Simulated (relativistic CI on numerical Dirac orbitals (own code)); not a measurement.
# Sensitivity of the levels of Ts50+ to α and to the nuclear radius

Calculated at this level of theory: Dirac-Coulomb-Breit CI, separate exchange-only KLI orbitals for each configuration, derivatives by finite differences, unscaled Slater integrals, QED left out (own radial code, finite nucleus).

Configuration list (outside the closed core [Kr] 4d10 4f14): 5s2 5p5, 5s2 5p4 5d, 5s 5p6, 5s2 5p3 5d2, 5s2 5p4 5f, 5s 5p5 5d, 5s2 5p3 5f2, 5s 5p5 5f. Levels of other configurations are missing.

With x = (α/α₀)² − 1 an excitation energy changes as ω = ω₀ + qx; K = 2q/ω₀ is the relative enhancement. Terms are leading LS components, so labels can repeat. The field-shift factor is F = δν/δ⟨r²⟩ for the transition from the lowest level.

Lowest level 5s2 5p5 2P°_3/2.

```
              Level  ω₀ (cm⁻¹)   q (cm⁻¹)      K  F (GHz/fm²)
  5s2 5p4 5d 2D_3/2    1481445      92960  0.126          553
  5s2 5p4 5d 4D_5/2    1509373     101400  0.134          554
  5s2 5p4 5d 4P_1/2    1513444     101400  0.134          506
  5s2 5p4 5d 2F_7/2    1520091      94190  0.124          544
  5s2 5p4 5d 2D_3/2    1589973      99610  0.125          560
  5s2 5p4 5d 2F_7/2    1938153     557800  0.576          797
  5s2 5p4 5d 4F_9/2    1944275     557100  0.573          792
  5s2 5p4 5d 2P_1/2    1988930     572100  0.575          629
  5s2 5p4 5d 2D_5/2    2050377     558400  0.545          826
  5s2 5p4 5d 2P_3/2    2105691     566200  0.538          793
  5s2 5p4 5d 2D_5/2    2136779     569800  0.533          759
    5s2 5p5 2P°_1/2    2881172  5.468e+06    3.8       -15700
5s2 5p3 5d2 4F°_3/2    2983501     214600  0.144         1000
```

At this charge energies of transitions that change n are usually good to better than 1 %, and those within a shell (Δn = 0) to a few per cent.
